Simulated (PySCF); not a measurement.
A compound of formula C20H12BN has these computed shifts in ppm, with the number of atoms in brackets (GIAO KT3/pcSseg-1, gas phase, PySCF SCF with an in-house response code, fitting set def2-universal-JFIT, grid level 2, non-relativistic, on the GFN2-xTB geometry; 11B against isolated BF3·OEt2; 13C, 1H against isolated TMS; 15N against isolated NH3).

1H: 9.04 (1), 9.02 (1), 8.41 (1), 8.02 (1), 8.00 (1), 7.98 (1), 7.85 (1), 7.82 (1), 7.81 (1), 7.71 (1), 7.21 (1), 6.07 (1)
13C: 135.1 (1), 133.0 (1), 126.3 (1), 125.4 (1), 125.1 (1), 125.1 (1), 123.6 (1), 123.5 (1), 122.4 (1), 121.5 (1), 121.3 (1), 119.3 (1), 118.4 (1), 118.3 (1), 116.1 (1), 115.4 (1), 114.6 (1), 113.5 (1), 112.0 (1), 108.0 (1)
15N: 198.8 (1)
11B: 23.9 (1)

Which structure gave them?

B1C=c2ccc3cccc4c5cccc6c5c(c2c34)N1C=C6. Other isomers were not compared.

Timing: the KT3/pcSseg-1 NMR shielding run behind this (34 atoms in its input) took 59 s of wall time on one thread of Arm Neoverse V1, with a peak memory of 0.68 GiB. The host was shared with other jobs, which can slow a run.
